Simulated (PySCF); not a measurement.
These are B3LYP-D3(BJ)/def2-TZVP run with PySCF values and carry that method's errors. All species are isolated molecules in the gas phase. B3LYP has the VWN-RPA correlation part, as in Gaussian. 

Reference species (SMILES): `[H]/N=c1\cn1` (neutral, multiplicity 1).

| Item | Result |
|---|---|
| LUMO | -2.02 eV |
| HOMO | -7.22 eV |

Changed species: `C=NC#N`.

Q: What does the change do to the LUMO and HOMO?

A: the LUMO falls by 0.75 eV, to -2.77 eV; the HOMO drops by 1.12 eV, to -8.34 eV.
